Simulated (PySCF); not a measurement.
Q: Give a PBE0-D3(BJ)/def2-SVP geometry of InChI=1S/C4H7NSi/c5-6-3-1-2-4-6/h1-4,6H,5H2.

A: 
```xyz
13
C4H7NSi angstrom
N      2.2682    0.3671   -0.4055
Si     0.8153    0.1613    0.5096
C     -0.5731    1.3119   -0.0090
C     -1.6577    0.5477   -0.2464
C     -1.4939   -0.9208   -0.0918
C     -0.2725   -1.3617    0.2701
H      3.1267   -0.0550   -0.0701
H      2.2250    0.3340   -1.4184
H      1.2120    0.2951    1.9457
H     -0.5928    2.4004   -0.0933
H     -2.6335    0.9520   -0.5402
H     -2.3533   -1.5781   -0.2691
H     -0.0607   -2.4235    0.4170
```

Orientation and origin are arbitrary. Atoms count from 1 in this order. Si2 (SiH silicon) has angles from 91.9° to 120.9°. N1 (silicon-bound nitrogen) has angles 119.3°, 119.1° and 110.7°, sum 349.0°, 0.23 Å off the plane of its three neighbours. The 3 C–C bonds span 1.348 Å (C3=C4, drawn double) to 1.486 Å (C4–C5, drawn single), a spread of 0.138 Å. The 5-membered ring Si2–C3–C4–C5–C6 has internal angles of 91.9° to 117.0°; it is almost planar, 0.01 Å rms from its mean plane, widest ring torsion 2°.

Bonds between heavy atoms (Å): N1–Si2 1.729, Si2–C3 1.876, C3=C4 1.348, C4–C5 1.486, C5=C6 1.348, Si2–C6 1.887.

Theory: PBE0-D3(BJ)/def2-SVP geometry optimisation, gas phase in PySCF 2.14.0.

No PBE0-D3(BJ)/def2-SVP frequencies stand behind this structure, so it isn't proved a minimum. The numbers are those of one conformer (H–N1–Si2–C3 166° and -53°).

Run time: the PBE0-D3(BJ)/def2-SVP geometry optimisation behind this (13 atoms in its input) took 85 s of wall time on one thread of Arm Neoverse N1, with a peak memory of 0.52 GiB. The host was shared, so the time is rough.
